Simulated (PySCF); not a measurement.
At: excitation energy

At [Xe] 4f14 5d10 6s2 6p5 (2P) → At [Xe] 4f14 5d10 6s2 6p4 7s1 (4P), as a difference of total energies. Computed with PySCF 2.14 in aug-cc-pwCVDZ-PP with ECP60MDF (6s5p4d1f, 48 functions), with scalar relativity through the core potential. Correlated levels: valence: 5s2 5p6 5d10 frozen; valence and next inner shell: nothing frozen outside the core potential. The calculations carry no spin-orbit coupling.

```tsv
method	excitation energy (eV)
UHF	5.840
LDA	6.338
PBE	6.181
PBE0	6.287
r2SCAN	6.382
PBEsol	6.218
MN15	6.200
MP2 (valence)	6.014
SCS-MP2 (valence)	6.113
MP2 (valence and next inner shell)	6.015
SCS-MP2 (valence and next inner shell)	6.081
```

Task: Estimate what HSE06 gives.

Result: 6.277 eV, closest to PBE0 among the rows shown.

Task: Estimate what BP86 gives.

Result: 6.237 eV, closest to PBEsol among the rows shown.

Spin-orbit coupling is strong in these open shells (close to jj coupling). The scalar numbers leave it out and a first-order estimate fails, so it can dominate the gap to the real levels.

The promoted electron is Rydberg-like, and one or two diffuse shells describe it only roughly, which tends to raise the upper state.
